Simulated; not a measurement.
Question: Species: Po73+. Configuration: [Ne] 3s1. Method: Dirac Kohn-Sham, LB94 model potential, spin-unpolarised, spherical densities, finite nucleus; Fermi nuclear charge, rms radius 5.5628 fm; computed with a radial shooting solver on a logarithmic mesh with Libxc functionals.

Spin-orbit splittings of the eigenvalues, e(l+1/2) - e(l-1/2), with zeta = 2 splitting/(2l+1) and mean radii in bohr:

shell  occ.  splitting (eV)  zeta (eV)  <r> j=l-1/2  <r> j=l+1/2
2p        6            2550       1700      0.05203      0.06087
3p        0               ?          ?       0.1432       0.1562

Estimate the 3p splitting.

Answer: 711.6 eV (zeta = 474.4 eV).

Time and hardware: the run behind this took 0.04 s of wall time on one thread (processor not recorded).
